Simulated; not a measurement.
Isolated molecules relaxed with PBE0-D4/def2-TZVP; ΔE leaves out vibrations. CCSD(T)/CBS is the MP2 limit (def2-TZVPP, def2-QZVPP) plus CCSD(T) − MP2 in def2-TZVPP, frozen cores. This one scheme is used for every species. Functionals use def2-TZVPP. B3LYP here is the variant with VWN-RPA as its local correlation; programs differ in this. One conformer a species, not always the lowest.

Reaction (hydrogenolysis of a B–Si bond): `C=C(O)B[SiH3]` + H₂ → `BC(=C)O` + SiH₄

`C=C(O)B[SiH3]`:

Cartesian coordinates in Å:
```
C -1.220 1.921 0.446
C -0.736 0.791 -0.102
O -1.308 0.336 -1.253
B 0.430 0.060 0.579
Si 1.248 -1.642 -0.131
H -0.781 2.299 1.357
H -2.044 2.469 -0.001
H -0.862 -0.473 -1.523
H 0.865 0.539 1.585
H 0.595 -2.111 -1.394
H 1.119 -2.742 0.865
H 2.694 -1.447 -0.429
```

H₂:

Z-matrix (Å, degrees):
```
H
H 1 0.746
```

`BC(=C)O`:

Z-matrix (Å, degrees):
```
B
C 1 1.534
H 1 1.193 2 119.6
H 1 1.201 2 120.3 3 -180.0
C 2 1.344 1 120.0 3 0.0
O 2 1.365 1 121.4 3 -180.0
H 5 1.085 2 122.1 1 180.0
H 5 1.080 2 119.3 1 -0.0
H 6 0.960 2 108.4 1 0.0
```

SiH₄:

Cartesian coordinates in Å:
```
Si 0.000 0.000 0.000
H -0.932 -0.601 0.987
H 0.658 -1.079 -0.780
H 1.032 0.795 0.713
H -0.758 0.885 -0.920
```

```
        level  ΔE (kcal/mol)
       PBE-D4           -4.8
       B2PLYP          -10.3
        B3LYP          -10.9
HF/def2-TZVPP          -16.9
```

Question: What does CCSD(T)/CBS give? (An estimate is asked.)

Answer: Computed: -8.3 kcal/mol. The listed levels differ from it by 3.5, -2.0, -2.6, -8.6 kcal/mol.

Largest T1 diagnostic among the species: 0.014.

From PBE to PBE0 (25 % exact exchange), in def2-TZVPP and without D4, ΔE moves by −1.7 kcal/mol. The D4 term adds +2.4 kcal/mol with B3LYP and +1.3 kcal/mol with PBE0; it sums over pairs of atoms, weighted by their polarisabilities, and B3LYP, whose exchange is more repulsive, gets the larger term. In def2-TZVPP, CCSD(T) changes the Hartree–Fock value by +8.0 kcal/mol (the triples alone add +1.5 kcal/mol) and MP2 changes it by +8.0 kcal/mol.

CCSD(T)/CBS has its own doubt, a few kJ/mol and more with outer-core shells, so smaller differences from it don't rank the levels.

Wall-clock times of runs on species here (2 to 12 atoms): PBE0-D4/def2-TZVPP single point (4 runs), 0.05 to 15 s each on 2 to 4 threads; PBE-D4/def2-TZVPP single point (4 runs), 0.1 to 13 s each on 2 to 4 threads; CCSD(T)/def2-QZVPP single point (2 runs), 0.15 to 12 s each on 2 threads; PBE0-D4/def2-TZVP relaxation (4 runs), 0.15 to 92 s each on 2 to 4 threads; MP2/def2-QZVPP single point (2 runs), 25 to 74 s each on 2 to 4 threads; CCSD(T)/def2-TZVPP single point (4 runs), 0.1 s to 2.4 min each on 2 to 4 threads. They ran on Arm Neoverse V1 or Intel Xeon at 2.5 GHz (where recorded). Some hosts were shared, and the program was a development build.
